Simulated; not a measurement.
Nb(NEt)(OMe)3 (C₅H₁₄NNbO₃) was relaxed with r2SCAN-D4 (def2-SVP) in these states: neutral singlet, neutral triplet. The geometries follow in no particular order.

In the def2 sets Nb takes a core potential; there is no spin–orbit coupling.

A:

```tsv
atom	x (Å)	y (Å)	z (Å)
Nb1	-0.7530	-0.7413	0.1522
N2	0.2504	0.5864	-0.4495
C3	1.0916	1.6504	-0.8917
C4	2.3283	1.8270	-0.0130
H5	1.4097	1.4661	-1.9373
H6	0.5168	2.5981	-0.9133
H7	2.9562	2.6568	-0.3757
H8	2.0344	2.0421	1.0263
H9	2.9358	0.9083	-0.0093
O10	0.3988	-2.1856	0.6205
C11	1.7295	-2.6043	0.6958
H12	2.0556	-2.6673	1.7499
H13	2.4058	-1.9084	0.1651
H14	1.8406	-3.6065	0.2450
O15	-1.9582	-1.2434	-1.2366
C16	-2.3587	-0.9535	-2.5434
H17	-1.7701	-0.1226	-2.9749
H18	-3.4261	-0.6690	-2.5634
H19	-2.2314	-1.8408	-3.1892
O20	-1.6977	-0.1067	1.6816
C21	-1.8947	0.9988	2.5126
H22	-1.2789	1.8614	2.1961
H23	-1.6289	0.7474	3.5551
H24	-2.9558	1.3063	2.4972
```

B:

```xyz
24

Nb   -0.095   -0.819    0.221
N    -0.661    1.005   -0.266
C    -0.390    2.338   -0.619
C     1.085    2.731   -0.719
H    -0.912    2.556   -1.578
H    -0.916    3.000    0.108
H     1.200    3.790   -0.998
H     1.592    2.570    0.246
H     1.596    2.115   -1.476
O    -0.572   -1.419   -1.529
C    -1.611   -1.513   -2.451
H    -2.281   -2.360   -2.209
H    -1.202   -1.682   -3.464
H    -2.218   -0.587   -2.469
O    -0.618   -0.488    2.027
C    -1.677   -0.130    2.857
H    -2.249    0.717    2.435
H    -1.295    0.167    3.850
H    -2.374   -0.978    2.999
O     1.392   -1.971    0.540
C     2.760   -2.206    0.608
H     3.346   -1.290    0.402
H     3.060   -2.975   -0.129
H     3.041   -2.570    1.614
```

Task: Judge from the bond lengths which geometry belongs to which state (an estimate).

Result: A is the neutral singlet (Nb1–N2 1.770 Å, N2–C3 1.427 Å, O20–C21 1.397 Å); B is the neutral triplet (Nb1–N2 1.971 Å, N2–C3 1.406 Å, O20–C21 1.390 Å).

Timing: of two timed runs behind this (r2SCAN-D4/def2-SVP relaxation; inputs of 24 atoms), the shorter took 72 s of wall time and the longer 3.5 min, on one NVIDIA H100 GPU, with 2 threads of AMD EPYC 7R13. Launch command: `dft run in.yaml --threads 2 --pin off --events-out ev --progress --plain --max-ram 20480MiB --backend cuda --devices 0, --max-vram 18GiB`. The hosts and some GPUs were shared with other jobs. The program was a development build.
